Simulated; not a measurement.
The numbers below are computed, except where a source is named.
The nuclear charge of neutral curium is varied continuously with 96 electrons held in [Rn] 5f7 6d1 7s2. Code: a radial shooting solver on a logarithmic mesh with Libxc functionals. Model: Dirac Kohn-Sham, PBE, spin-unpolarised, spherical densities, point nucleus; open shells are shared between the two j in proportion to 2j + 1. By the Hellmann-Feynman theorem dE/dZ = E(electron-nucleus)/Z, the electronic potential at the nucleus.

Z     E (hartree)  E(electron-nucleus)/Z (hartree)   HOMO  e(HOMO) (eV)  <r> HOMO (bohr)
95.8  -31195.9574                         -850.450  6d5/2        -0.613            3.664
96    -31366.3790                         -853.768  6d5/2        -1.805            3.332
96.2  -31537.4650                         -857.094  6d5/2        -3.140            3.114
96.4  -31709.2171                         -860.429  6d5/2        -4.591            2.951
96.6  -31881.6373                         -863.775  6d5/2        -6.141            2.821
96.8  -32054.7277                         -867.131  6d5/2        -7.782            2.713
97    -32228.4906                         -870.499  6d5/2        -9.505            2.622

The central difference of E at Z = 96 is -853.769 hartree, to compare with the third column; the second derivative is -16.6 hartree.

Run times: 7 timed runs behind this needed 0.25 to 0.27 s of wall time each (median 0.26 s), on one thread (processor not recorded).
